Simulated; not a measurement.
Reaction (formal exchange of groups at a B–S bond): `CBSCC` + `BS[SiH3]` → `BS[SiH2]BC` + `CCS`

Gas-phase electronic energies from the program, PBE0-D4/def2-TZVP geometries. CBS: MP2 limit from def2 TZ/QZ plus the TZ coupled-cluster correction, frozen cores. DFT in def2-TZVPP. B3LYP here is the variant with VWN-RPA as its local correlation; programs differ in this. One conformer a species, not always the lowest.

`CBSCC`:

```xyz
14

C    -0.951   -2.362    1.439
B    -0.559   -1.372    0.298
S     0.095    0.224    0.689
C     0.400    1.010   -0.926
C     0.976    2.398   -0.734
H    -0.791   -1.984    2.450
H    -0.388   -3.296    1.326
H    -2.005   -2.643    1.337
H    -0.688   -1.662   -0.858
H    -0.546    1.048   -1.466
H     1.086    0.374   -1.486
H     0.291    3.036   -0.171
H     1.923    2.361   -0.192
H     1.158    2.868   -1.703
```

`BS[SiH3]`:

Cartesian coordinates in Å:
```
B 1.017 -1.084 -0.839
S -0.538 -0.316 -1.220
Si -0.823 0.827 0.584
H 1.574 -0.879 0.197
H 1.475 -1.812 -1.665
H 0.289 1.792 0.751
H -0.886 -0.082 1.753
H -2.108 1.554 0.438
```

`BS[SiH2]BC`:

Cartesian coordinates in Å:
```
B -2.252 -0.791 -0.317
S -1.125 -2.049 0.221
Si 0.762 -1.274 -0.548
B 1.082 0.234 0.739
C 0.750 1.718 0.439
H -3.398 -0.937 -0.021
H -1.884 0.151 -0.951
H 1.724 -2.405 -0.457
H 0.574 -0.918 -1.980
H 1.522 -0.066 1.814
H 0.428 2.294 1.309
H 1.732 2.139 0.157
H 0.084 1.903 -0.405
```

`CCS`:

```xyz
9

C     0.684    0.492    0.467
C    -0.684    0.049   -0.007
S    -0.740   -1.656   -0.619
H     1.061   -0.172    1.246
H     0.640    1.509    0.868
H     1.404    0.487   -0.354
H    -1.402    0.058    0.817
H    -1.077    0.717   -0.776
H     0.115   -1.486   -1.641
```

Is it downhill or uphill in electronic energy at CCSD(T)/CBS, and by how much? (Best estimate.)

The calculation gave: Uphill: ΔE = +28.1 kcal/mol.

What do these levels give: PBE-D4, PBE0-D4, ωB97X-V, B2PLYP, PBE, r2SCAN, B3LYP, HF/def2-TZVPP, SCS-MP2/def2-TZVPP, CCSD(T)/def2-TZVPP, SCS-MP2/def2-QZVPP, MP2/CBS(def2)? (Best estimate.)

The program gave: PBE-D4 27.1, PBE0-D4 27.4, ωB97X-V 27.7, B2PLYP 29.1, PBE 27.6, r2SCAN 28.8, B3LYP 28.4, HF/def2-TZVPP 28.5, SCS-MP2/def2-TZVPP 29.4, CCSD(T)/def2-TZVPP 28.3, SCS-MP2/def2-QZVPP 29.3, MP2/CBS(def2) 29.9 kcal/mol.

Largest T1 diagnostic among the species: 0.014.

The D4 term adds −0.7 kcal/mol with B3LYP and −0.5 kcal/mol with PBE0; it sums over pairs of atoms, weighted by their polarisabilities, and B3LYP, whose exchange is more repulsive, gets the larger term.

Wall times of runs on species here (8 to 14 atoms): PBE-D4/def2-TZVPP single point (4 runs), 1.7 to 5.5 s each; PBE0-D4/def2-TZVPP single point (4 runs), 1.6 to 6.5 s each; wB97X-V/def2-TZVPP single point (4 runs), 3.7 to 17 s each; PBE0-D4/def2-TZVP relaxation (4 runs), 11 s to 2 min each; PBE0-D4/def2-TZVP vibrational analysis (2 runs), 50 to 72 s each; CCSD(T)/def2-TZVPP single point (4 runs), 15 s to 5.7 min each. They ran on 2 to 4 threads of various Arm Neoverse and Intel Xeon processors. The hosts were shared, and the program was a development build.
